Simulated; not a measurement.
Al2(mu-H)2(Cl)4 (Al₂Cl₄H₂), SMILES [AlH]([Cl])[Cl].[Cl][AlH][Cl] (of the two monomers; the molecule is their bridged dimer), neutral, multiplicity 1.

Coordinates come from a B3LYP-D3(BJ)/def2-SVP optimisation. The isomer is the one that the SMILES or the coordinates give; other isomers of the formula were not compared.

Two levels are set side by side: PBE/def2-SVPD and CAM-B3LYP/def2-SVPD. Energy differences of separate SCF runs at the same geometry; the states with an electron removed or added have multiplicity 2 and 2. Differences are taken from unrounded values.

```json
[
 {"quantity": "vertical ionisation energy (eV)", "CAM-B3LYP": "11.69", "PBE": "10.53", "PBE minus CAM-B3LYP": "-1.16"},
 {"quantity": "vertical electron affinity (eV)", "CAM-B3LYP": "0.34", "PBE": "0.67", "PBE minus CAM-B3LYP": "0.33"},
 {"quantity": "vertical singlet–triplet gap (eV)", "CAM-B3LYP": "6.62", "PBE": "5.30", "PBE minus CAM-B3LYP": "-1.32"}
]
```
